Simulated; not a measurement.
Species: Mc I. Configuration: [Rn] 5f14 6d9 7s2 7p3 7d1 (a chosen configuration; the ground configuration is not known). Method: scalar-relativistic Kohn-Sham, PBE, spin-polarised, spherical densities, finite nucleus; open shells are filled with parallel spins first (spin-orbit coupling, left out, can overturn this in heavy ions); Fermi nuclear charge, rms radius 6.1 fm (estimated from 0.836 A^(1/3) + 0.57 fm); computed with a radial shooting solver on a logarithmic mesh with Libxc functionals.

Local quantities along the radius. ELF = 1/(1 + alpha^2) is the electron localisation function; alpha = (tau - tau_W)/tau_unif compares the Pauli kinetic energy density with that of the uniform gas (summed over spins). tau is taken from the large components.

r (bohr)    ELF    alpha
0.001246  1.000  0.02186
0.001485  0.999  0.02661
0.001771  0.999  0.03304
0.002112  0.998  0.04196
0.002518  0.997  0.05471
0.003003  0.995  0.07350
0.003581  0.990   0.1021
0.00427   0.979   0.1472
0.005051  0.955   0.2160
0.006023  0.900   0.3335
0.007182  0.784   0.5244
0.008564  0.603   0.8111
0.01021   0.427    1.157
0.01218   0.338    1.398
0.01452   0.356    1.345
0.01731   0.470    1.061
0.02065   0.625   0.7752
0.02442   0.728   0.6112
0.02912   0.757   0.5668
0.03473   0.693   0.6662
0.04141   0.525   0.9505
0.04938   0.368    1.311
0.05888   0.375    1.291
0.07021   0.539   0.9253
0.08372   0.678   0.6890
0.09984   0.667   0.7070
0.1181    0.497    1.007
0.1408    0.343    1.384
0.1679    0.452    1.100
0.2002    0.655   0.7251
0.2388    0.690   0.6708
0.2847    0.508   0.9835
0.3395    0.298    1.536
0.4049    0.429    1.153
0.4828    0.634   0.7605
0.5711    0.622   0.7792
0.681     0.503   0.9946
0.812     0.438    1.133
0.9683    0.492    1.016
1.155     0.549   0.9071
1.377     0.528   0.9461
1.642     0.477    1.048
1.958     0.463    1.077
2.334     0.511   0.9780
2.762     0.573   0.8636
3.293     0.555   0.8962
3.927     0.366    1.316
4.682     0.133    2.552
5.583     0.052    4.282
6.658     0.044    4.638
7.939     0.052    4.258
9.467     0.048    4.456
11.29     0.032    5.482
13.35     0.017    7.600
15.92     0.007    12.33
18.99     0.002    24.18
22.64     0.000    60.70

On this mesh the ELF has minima near r = 0.012, 0.049, 0.14, 0.34, 0.81, 2.0 bohr, which separate the shells, and maxima near 0.029 (0.76), 0.084 (0.68), 0.24 (0.69), 0.48 (0.63), 1.2 (0.55), 2.8 (0.57).

Run time: the run behind this took 0.4 s of wall time on one thread of Arm Neoverse V2. The host was shared, so the time is rough.
